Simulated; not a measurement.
Reactions of CH₆AlBSe (`[AlH2][BH]C[SeH]`).

Program: an electronic-structure code. Geometries: PBE0-D4/def2-TZVP. ΔE: electronic, gas phase. CBS: MP2 limit from def2 TZ/QZ plus the TZ coupled-cluster correction, frozen cores. This one scheme is used for every species. Functionals use def2-TZVPP. Elements past krypton have def2 core potentials. For Ge, In, Se outer-core shells are correlated without core-valence functions, which leaves a few kJ/mol of doubt a bond. Scalar relativity is left out up to krypton. One conformer a species, not always the lowest. Close contacts that the SMILES don't draw, and that count in the energies: Se···Al 2.75 Å in `[AlH2][BH]C[SeH]`.

```json
{"reaction": "`[AlH2][BH]C[SeH]` + `C[O][GeH2][CH3]` → `C[O][GeH]([CH3])[SeH]` + `C[BH][AlH2]`", "CCSD(T)/CBS(def2) (kcal/mol)": "-21.8"}
{"reaction": "`[AlH2][BH]C[SeH]` + CH₃NH₂ → `CN[BH][AlH2]` + `C[SeH]`", "CCSD(T)/CBS(def2) (kcal/mol)": "-29.9"}
{"reaction": "`[AlH2][BH]C[SeH]` + `N[SiH3]` → `N[SiH2][SeH]` + `C[BH][AlH2]`", "CCSD(T)/CBS(def2) (kcal/mol)": "?"}
{"reaction": "`[AlH2][BH]C[SeH]` + `[OH][InH2]` → `[SeH][InH2]` + `OC[BH][AlH2]`", "CCSD(T)/CBS(def2) (kcal/mol)": "0.0"}
```

**Question.** Fill in the missing values. (Best estimate.)

**Answer.** The calculation gave: `[AlH2][BH]C[SeH]` + `N[SiH3]` → `N[SiH2][SeH]` + `C[BH][AlH2]`: -22.4 kcal/mol.

Largest T1 diagnostic: 0.017, for `[OH][InH2]`.

Wall-clock times of runs on species here (5 to 13 atoms): PBE0-D4/def2-TZVPP single point (12 runs), 0.6 to 15 s each on 2 to 4 threads, plus one NVIDIA H100 GPU for one of the runs; PBE0-D4/def2-TZVP vibrational analysis (10 runs), 15 s to 3.1 min each on 2 to 4 threads. They ran on various AMD EPYC, Arm Neoverse and Intel Xeon processors (where recorded). Some hosts and some GPUs were shared with other jobs. The program was a development build.
